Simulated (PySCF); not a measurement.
# Heteronuclear NMR

Atoms are numbered as in `[CH2:1]=[CH:2][c:3]1[cH:4][c:5]([CH3:6])[n:7][n:8][c:9]1[CH3:10]` (H(Xn): hydrogen on atom n). Ha(C1) is cis to C3; Hb(C1) is trans to C3.

PySCF calculation with PBE0/pcSseg-1 with gauge-including orbitals and GFN2-xTB structure; a single conformation, isolated molecule, averaged over atoms made equivalent by symmetry, fast rotation or ring inversion, non-relativistic.

Where does 15N resonate?

Results:


```json
{"atoms": "N8", "environment": "pyridine-type ring nitrogen", "σ (ppm)": "-189.5", "δ (ppm)": "26.5"}
{"atoms": "N7", "environment": "pyridine-type ring nitrogen", "σ (ppm)": "-188.5", "δ (ppm)": "25.6"}
```

Shieldings were converted by a linear fit to measured shifts: 15N (scatter 6.3 ppm rms vs CH3NO2, solution or neat liquid). Occasional misses reach two or three times the rms, and more in compound classes unlike the fitted ones.

On a 300 MHz spectrometer 15N resonates near 30.4 MHz, so 1 ppm is 30.4 Hz.

Cost: the PBE0/pcSseg-1 NMR shielding run behind this (20 atoms in its input) took 2.1 min of wall time on one thread (processor not recorded).
